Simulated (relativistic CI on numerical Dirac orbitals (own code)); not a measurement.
**Calculated levels, Mt⁸¹⁺**

Computed by Dirac-Coulomb-Breit CI, orbitals from a KLI potential per configuration, model QED (radiative potential, 1s self-energy scaled to tabulated hydrogen-like ionisation energies), unscaled Slater integrals (own radial code, finite nucleus).

Configuration list (outside the closed core [Ne] 3s2): 3p6 3d10, 3p6 3d9 4s, 3p6 3d9 4p, 3p6 3d9 4d, 3p5 3d10 4s, 3p6 3d9 4f, 3p6 3d8 4s2, 3p5 3d10 4p, 3p6 3d8 4s 4p, 3p6 3d8 4s 4d, 3p6 3d9 5s, 3p5 3d10 4d, 3p6 3d8 4p2, 3p5 3d9 4s2, 3p5 3d10 4f, 3p6 3d9 5p. Levels of other configurations are missing.

```csv
No.,Configuration,Term,J,E (10³ cm⁻¹),%,Landé g,Lifetime (s),jj configuration (%)
1,3p6 3d10,1S,0,0.0,100,,,closed (100)
2,3p6 3d9 4s,3D,3,30454.9,100,1.308,,3d5/2^5 4s (100)
3,3p6 3d9 4s,1D,2,30485.4,59,1.040,1.01e-11,3d5/2^5 4s (100)
4,3p6 3d9 4p,3P°,2,32040.1,49,1.265,8.46e-12,3d5/2^5 4p1/2 (100)
5,3p6 3d9 4p,3F°,3,32050.7,45,1.084,8.40e-12,3d5/2^5 4p1/2 (100)
6,3p6 3d9 4s,3D,1,33835.4,100,0.467,1.66e-09,3d3/2^3 3d5/2^6 4s (100)
7,3p6 3d9 4s,3D,2,33850.9,59,1.071,1.22e-11,3d3/2^3 3d5/2^6 4s (100)
8,3p6 3d9 4p,3F°,2,35410.5,75,0.737,8.48e-12,3d3/2^3 3d5/2^6 4p1/2 (100)
9,3p6 3d9 4p,3D°,1,35469.5,50,0.805,1.36e-14,3d3/2^3 3d5/2^6 4p1/2 (100)
10,3p6 3d9 4p,1D°,2,38825.9,40,1.229,8.79e-14,3d5/2^5 4p3/2 (84)
11,3p6 3d9 4p,1P°,1,38834.7,50,1.087,5.10e-15,3d5/2^5 4p3/2 (83)
12,3p6 3d9 4p,3F°,4,38853.6,100,1.228,5.16e-14,3d5/2^5 4p3/2 (100)
13,3p6 3d9 4p,3D°,3,38927.4,71,1.216,5.05e-14,3d5/2^5 4p3/2 (100)
14,3p5 3d10 4s,3P°,2,39203.3,84,1.427,5.37e-14,3p3/2^3 4s (84)
15,3p5 3d10 4s,1P°,1,39265.2,55,1.120,9.20e-15,3p3/2^3 4s (83)
16,3p5 3d10 4p,3P,1,40596.7,37,1.491,2.88e-12,3p3/2^3 4p1/2 (75)
17,3p5 3d10 4p,3D,2,40689.4,44,1.142,1.87e-13,3p3/2^3 4p1/2 (87)
18,3p6 3d9 4d,3G,4,41016.0,50,1.026,4.47e-14,3d5/2^5 4d3/2 (100)
19,3p6 3d9 4d,3F,3,41076.0,50,1.062,4.37e-14,3d5/2^5 4d3/2 (100)
20,3p6 3d9 4d,3D,2,41104.1,44,1.147,3.52e-14,3d5/2^5 4d3/2 (87)
21,3p6 3d9 4d,3P,1,41108.4,37,1.478,3.02e-14,3d5/2^5 4d3/2 (75)
22,3p6 3d9 4p,3P°,0,42198.6,100,,5.22e-14,3d3/2^3 3d5/2^6 4p3/2 (100)
23,3p6 3d9 4d,1P,1,42240.0,56,1.164,6.31e-13,3d5/2^5 4d5/2 (100)
24,3p6 3d9 4p,3F°,3,42253.0,53,1.045,5.13e-14,3d3/2^3 3d5/2^6 4p3/2 (100)
25,3p6 3d9 4p,3P°,1,42254.1,52,1.032,3.17e-14,3d3/2^3 3d5/2^6 4p3/2 (100)
26,3p6 3d9 4d,3G,5,42259.8,100,1.180,5.86e-13,3d5/2^5 4d5/2 (100)
27,3p6 3d9 4p,3D°,2,42294.5,53,1.044,5.02e-14,3d3/2^3 3d5/2^6 4p3/2 (100)
28,3p6 3d9 4d,3D,3,42321.9,61,1.178,5.75e-13,3d5/2^5 4d5/2 (100)
29,3p6 3d9 4d,1D,2,42341.9,48,1.174,4.31e-13,3d5/2^5 4d5/2 (100)
30,3p6 3d9 4d,3F,4,42347.2,80,1.181,5.62e-13,3d5/2^5 4d5/2 (100)
```

Energies count from the lowest computed level; ° marks odd parity; lifetimes are radiative, by E1, M1, E2, M2 decay to levels of this space only; some are left blank where a channel outside the calculation adds to the decay or the decay crosses a small, uncertain gap. Filled j subshells are mostly left out of the jj labels.

The mean weight of the leading LS term, summed over parents, in these 30 levels is 63 %, and that of the leading jj configuration (from the same eigenvectors) 95 %, so jj coupling describes them better and the LS labels are nominal.

At this charge energies of transitions that change n are usually good to better than 1 %, and those within a shell (Δn = 0) to a few per cent.

LS names give the leading component of a level, which can be under half, so a name can repeat, a term be missing and a line seem to break the LS rules.

Cost: the calculation behind this took 0.65 s of wall time on one thread (processor not recorded).
